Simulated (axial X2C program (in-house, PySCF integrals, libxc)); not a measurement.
## Spin–orbit effects down a group: molecules with B, PBE0

Computed with an axial X2C code built on PySCF integrals, spin-free (one-electron X2C) or two-component (2c: spin–orbit coupling with atomic mean-field Coulomb and Gaunt terms, which also bring small scalar terms), in Dyall basis sets with cores contracted in-house; open shells are unrestricted.

Basis sets: At dyall-cv3z, B dyall-v3z, Br dyall-cv3z, Cl dyall-av3z, F dyall-av3z, I dyall-cv3z.

```
molecule  spin-free state  Re (Å)  ωe (cm⁻¹)  De (eV)  2c state  Re 2c (Å)  ωe 2c (cm⁻¹)  De 2c (eV)
      BF   M_S = 0, Λ = 0   1.262     1406.4     7.76     Ω = 0      1.262        1406.7        7.76
     BCl   M_S = 0, Λ = 0   1.720      834.4     5.29     Ω = 0      1.721         834.3        5.28
     BBr   M_S = 0, Λ = 0   1.889      684.7     4.56     Ω = 0      1.890         683.7        4.46
      BI   M_S = 0, Λ = 0   2.133      580.5     3.75     Ω = 0      2.137         576.9        3.49
     BAt   M_S = 0, Λ = 0   2.227      541.5     3.43     Ω = 0      2.251         516.0        2.72
```

(1) Work out the shifts from the spin-free to the two-component result.

Each entry is the lowest single determinant of a limited PBE0 search at one distance. De goes to single-determinant-based atoms at the same level (for ions the charge split of lowest energy) and is withheld (n/a) where an atom does not fit its ground term or J level. Main or longest-lived isotopes. Some light 2c atoms are not at their ground J level, so De misses part of their lowering (0.04 eV or less). The functionals have no current term, which raises determinants with orbital currents.

## Answers

(1) 

```tsv
molecule	2c state	ΔRe (Å)	Δωe (cm⁻¹)	ΔDe (eV)
BF	Ω = 0	0.000	0.3	0.00
BCl	Ω = 0	0.001	-0.1	-0.01
BBr	Ω = 0	0.001	-1.0	-0.10
BI	Ω = 0	0.004	-3.6	-0.26
BAt	Ω = 0	0.024	-25.5	-0.71
```

Shifts of one unit in the last digit are rounding.

Timing: 10 timed runs behind this (inputs of 2 atoms) needed 1.1 to 7 s of wall time each (median 2.6 s), on one thread of various AMD EPYC, Arm Neoverse and Intel Xeon processors. The hosts were shared with other jobs, which can slow a run.
